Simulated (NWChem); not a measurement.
```tsv
	SMILES	formula	geometry optimised at
A	C([SiH3])C=O	C2H6OSi	PBE0/def2-SVP
B	CCOBO	C2H7BO2	B3LYP/6-31G* (spherical d)
C	B(OC)OC	C2H7BO2	B3LYP/6-31G* (spherical d)
D	CB(O)CO	C2H7BO2	B3LYP/6-31G* (spherical d)
```

Question: Rank by dipole moment, lowest first, as NWChem gives it at B3LYP/def2-SVP. Flexible species stand in one conformer each, which need not be the lowest.

Answer: B (1.33 D), C (1.61 D), A (2.54 D), D (3.56 D)
